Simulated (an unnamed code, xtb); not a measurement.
PBE against B3LYP (VWN5) for neopentasilane (SMILES [SiH3][Si]([SiH3])([SiH3])[SiH3]), multiplicity 1. Each level is taken at its own relaxed geometries (xtb for GFN2-xTB; the unnamed code for the rest; where no basis is named, def2-TZVP; DFT functionals carry a dispersion term only where D3 is named).

The structure compared is the lowest at B3LYP (VWN5) among those that both levels reach and that pass the checks made (modes over 15 cm⁻¹, clear bonding, no singlet with degenerate open orbitals and, where defined, T1 under 0.022 for singlets or 0.03 for open shells and <S²> within 0.1 of the pure value). Its geometry at B3LYP (VWN5):

```xyz
17

Si    -0.3985    -0.8782    -2.1498
Si     0.0000     0.0000     0.0000
Si    -0.0205     2.3542    -0.0956
Si    -1.6823    -0.7387     1.4752
Si     2.1012    -0.7373     0.7702
H     -1.7188    -0.4289    -2.6579
H     -0.3886    -2.3621    -2.1135
H      0.6496    -0.4241    -3.0978
H      0.2331     2.9299     1.2488
H     -1.3378     2.8421    -0.5752
H      1.0291     2.8454    -1.0232
H     -3.0154    -0.2772     1.0136
H     -1.6964    -2.2213     1.5461
H     -1.4464    -0.2048     2.8399
H      2.1372    -2.2196     0.8397
H      3.1775    -0.2833    -0.1455
H      2.3767    -0.1961     2.1247
```
Charge 0, spin multiplicity 1.

```
quantity                               GFN2-xTB    PBE  B3LYP (VWN5)  PBE − B3LYP (VWN5)
-------------------------------------  --------  -----  ------------  ------------------
mean Si–H bond (Å)                        1.465  1.497         1.484              +0.013
mean Si–Si bond (Å)                       2.344  2.351         2.356              -0.005
highest mode (cm⁻¹)                        2243   2164          2221                 -56
harmonic zero-point energy (kcal/mol)     59.92  61.23         63.40               -2.17
```

The ab initio and DFT runs are restricted. Only some starts were tried; other isomers or loose complexes may lie lower. Modes are matched by rank, not by symmetry. 

B3LYP (VWN5) is itself an approximate functional, so these are differences between two approximations. Differences are taken before rounding.
Bonds are judged by distance (1.2 times the sum of covalent radii, 1.32 for bridging hydrogen, 1.5 where pieces are held stiffly; atoms across a flat four-ring of two O, N, S or halogen bridges, and doubly bridged s-block atoms, are not joined).
